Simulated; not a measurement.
Reactions of CH7BO2Si, SMILES `BOCO[SiH3]`.

Computed with an electronic-structure code on PBE0-D4/def2-TZVP structures; ΔE is electronic, products minus reactants. CCSD(T)/CBS adds triple-zeta CCSD(T) − MP2 to the extrapolated MP2 energy (def2 sets, frozen cores). This one scheme is used for every species, atoms too. Double bonds are as drawn, so ΔE can hold a change between cis and trans. DFT in def2-TZVPP. B3LYP here is the variant with VWN-RPA as its local correlation; programs differ in this. Open shells (•) are unrestricted, without spin–orbit coupling. Spin–orbit coupling would lower the free atoms: a little for B, C, O, Si. Each species was taken in one conformer, which may not be the lowest.

```csv
reaction,PBE-D4 (eV),B3LYP-D4 (eV),ωB97M-V (eV),CCSD(T)/CBS(def2) (eV)
`BOCO[SiH3]` + H₂ → BH₃ + `OCO[SiH3]`,1.45,1.43,1.41,1.39
`BOCO[SiH3]` → `BOCO` + `[SiH2]`,3.20,3.27,3.24,3.30
`BOCO[SiH3]` → `OCBO[SiH3]`,-0.45,-0.43,-0.47,-0.49
`BOCO[SiH3]` + `C/N=C\N` → `C/N=C/N[SiH3]` + `BOCO`,0.15,0.21,0.20,0.20
`BOCO[SiH3]` + H₂O → `BOCO` + `O[SiH3]`,-0.04,-0.01,-0.03,0.01
`BOCO[SiH3]` + `C[SiH2]B[SiH3]` → `B[SiH2]B[SiH2]C` + `OCO[SiH3]`,1.54,1.71,1.72,1.66
`BOCO[SiH3]` + `C=N` → `C=NCO[SiH3]` + `BO`,-0.30,-0.25,-0.24,-0.25
`BOCO[SiH3]` + H₂S → `[SiH3]OCS` + `BO`,-0.09,-0.02,-0.03,-0.05
`BOCO[SiH3]` → B• + C• + 7 H• + 2 O• + Si•,46.16,45.73,45.86,45.69
`BOCO[SiH3]` + H–F → `BOCF` + `O[SiH3]`,-0.01,-0.01,-0.03,0.05
```

Largest T1 diagnostic: 0.015, for `B[SiH2]B[SiH2]C`.

Wall-clock times of runs on species here (2 to 15 atoms): PBE-D4/def2-TZVPP single point (20 runs), 0.1 to 4.4 s each; B3LYP-D4/def2-TZVPP single point (20 runs), 0.1 to 8.5 s each; PBE0-D4/def2-TZVP vibrational analysis (15 runs), 0.15 s to 3.2 min each; CCSD(T)/def2-TZVPP single point (20 runs), 0.1 s to 9.3 min each. They ran on 2 to 4 threads of various AMD EPYC, Arm Neoverse and Intel Xeon processors (where recorded). Some hosts were shared, and the program was a development build.
